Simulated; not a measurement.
Al V, 9 electrons, occupied as [He] 2s2 2p4 3p1 (not the ground configuration).

All-electron calculation, scalar-relativistic Kohn-Sham, r2SCAN, spin-polarised, spherical densities, finite nucleus; open shells are filled with parallel spins first; meta-GGA in the generalised Kohn-Sham scheme; Fermi nuclear charge, rms radius 3.061 fm. Program: a radial shooting solver on a logarithmic mesh with Libxc functionals.

Energy parts (eV):
part                      energy
total                  -6328.925
kinetic                 6344.331
electron-nucleus      -14373.460
Hartree                 2132.764
exchange-correlation    -432.559

Orbitals (lengths in bohr, moments of r in powers of bohr; <r^-3> diverges for s and p1/2; r(90%) holds 90 % of the orbital's charge):
orbital  occ.  eigenvalue (eV)  r(90%)  <r^-3>
1s up       1        -1632.946   0.215       -
1s down     1        -1628.227   0.214       -
2s up       1        -202.4411   0.907       -
2s down     1        -193.8103   0.923       -
2p up       3        -164.7657   0.887   43.25
2p down     1        -154.4041   0.910   41.58
3p up       1         -46.5661    2.70   5.789

The highest occupied level is 3p up at -46.566 eV. The electron density at the nucleus is 1512 e/bohr^3 (large components only).

Time and hardware: the calculation behind this needed 0.15 s of wall time on one thread (processor not recorded).
